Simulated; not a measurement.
The numbers below are computed, except where a source is named.
Mg3+, configuration [He] 2s2 2p5 (the NIST ground configuration).

Code: a radial shooting solver on a logarithmic mesh with Libxc functionals. Model: non-relativistic Kohn-Sham, PBE, spin-polarised, spherical densities, point nucleus; open shells are filled with parallel spins first.

Energy parts (hartree):
| part | energy |
|---|---|
| total | -196.15359 |
| kinetic | 195.86039 |
| electron-nucleus | -453.71422 |
| Hartree | 76.69476 |
| exchange-correlation | -14.99451 |

Orbitals (lengths in bohr, moments of r in powers of bohr; r(max) is where P^2 peaks):
orbital,occ.,eigenvalue (hartree),<r>,<r^4>,r(max)
1s up,1,-48.33303,0.1309,0.001382,0.08539
1s down,1,-48.28692,0.1308,0.001376,0.08536
2s up,1,-4.77333,0.6712,0.5319,0.5379
2s down,1,-4.67712,0.6753,0.5483,0.5398
2p up,3,-3.58384,0.6388,0.5791,0.4633
2p down,2,-3.48040,0.6458,0.6109,0.4662

The highest occupied level is 2p down at -94.707 eV. The electron density at the nucleus is 1099 e/bohr^3. Virial ratio -V/T = 2.00150.

Cost: the run behind this took 0.07 s on one thread (processor not recorded).
